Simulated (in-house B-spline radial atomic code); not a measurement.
Radial electron density of Es8+, [Rn] 5f5. Computed with a B-spline radial code for spherical atoms: Dirac-Kohn-Sham relativistic LDA, spherical fractional occupations, Fermi nucleus of rms radius 5.85048 fm.

Columns: r (bohr), 4πr²n(r) (electrons per bohr), bar.

```
0.000251    5.337 #
0.000311    7.275 ##
0.000385    9.815 ##
0.000478    13.19 ###
0.000593    17.56 ####
0.000735    23.18 #####
0.000911    30.31 #######
 0.00113     39.3 #########
  0.0014    50.29 ###########
 0.00174    63.69 ##############
 0.00216    79.22 ##################
 0.00267     96.2 ######################
 0.00331    114.3 ##########################
 0.00411      132 ##############################
  0.0051    146.9 #################################
 0.00632    156.9 ####################################
 0.00784    159.9 ####################################
 0.00972    155.8 ###################################
  0.0121    146.9 #################################
   0.015    139.6 ################################
  0.0185      141 ################################
   0.023    155.3 ###################################
  0.0285    177.5 ########################################
  0.0354    193.5 ############################################
  0.0439    189.6 ###########################################
  0.0544    169.9 #######################################
  0.0675      159 ####################################
  0.0837    173.9 ########################################
   0.104    192.2 ############################################
   0.129    175.3 ########################################
    0.16    135.7 ###############################
   0.198    125.4 #############################
   0.245    142.1 ################################
   0.304    129.8 ##############################
   0.377    84.53 ###################
   0.468    55.04 #############
    0.58     49.2 ###########
    0.72    40.75 #########
   0.893    27.48 ######
    1.11    18.12 ####
    1.37    11.48 ###
     1.7    5.277 #
    2.11    1.464 
    2.62   0.2135 
    3.25   0.0145 
    4.03 0.0003885 
    4.99 3.421e-06
```

On this grid the curve has 4 maxima, near 0.00784, 0.0354, 0.104, 0.245 bohr.

The 5f7/2 radial function P(r) = rR(r), positive near the nucleus, with its small component Q(r) (sign convention: Q ≈ (P' + κP/r)/2c):

| r (bohr) | P | Q |
| --- | --- | --- |
| 0.0185 | 0.001973 | -0.0001678 |
| 0.0285 | 0.008635 | -0.0007151 |
| 0.0439 | 0.03379 | -0.002703 |
| 0.0675 | 0.1119 | -0.008572 |
| 0.104 | 0.2945 | -0.02146 |
| 0.16 | 0.5468 | -0.0383 |
| 0.245 | 0.5726 | -0.04218 |
| 0.377 | 0.005044 | -0.01923 |
| 0.58 | -0.8564 | 0.01147 |
| 0.893 | -1.114 | 0.02003 |
| 1.37 | -0.6561 | 0.01063 |
| 2.11 | -0.1718 | 0.002456 |
| 3.25 | -0.01384 | 0.000181 |

Timing: the run behind this took 2.5 s of wall time on one thread (processor not recorded).
